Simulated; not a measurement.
Cd43+, configuration [He] 2s2 3p1 (not the ground configuration). Method: scalar-relativistic Kohn-Sham, r2SCAN, spin-unpolarised, spherical densities, finite nucleus; meta-GGA in the generalised Kohn-Sham scheme; Fermi nuclear charge, rms radius 4.6087 fm; computed with a radial shooting solver on a logarithmic mesh with Libxc functionals.

Unscreened Slater integrals over Kohn-Sham orbitals (cm^-1). Empty in this configuration: 2p.

integral     value
F0(3p,3p)   720730
F2(3p,3p)   360950
F0(3p,2s)   913390
G1(3p,2s)    80506
F0(3p,1s)  1098800
G1(3p,1s)   129990
F0(3p,2p)   946190
F2(3p,2p)   254230
G0(3p,2p)    99115
G2(3p,2p)   111780
F0(2s,2s)  1598600
F0(2s,1s)  2244200
G0(2s,1s)   230760
F0(2s,2p)  1702500
G1(2s,2p)   952040
F0(1s,1s)  6841300
F0(1s,2p)  2522800
G1(1s,2p)   503170
F0(2p,2p)  1870400
F2(2p,2p)   896380

Derived for the open shells (J is the average intra-shell exchange parameter used in DFT+U). 3p: J = F2/5 = 72190 cm^-1.

The calculation behind this needed 0.07 s (wall time) on one thread of Arm Neoverse N1. The host was shared with other jobs, which can slow a run.
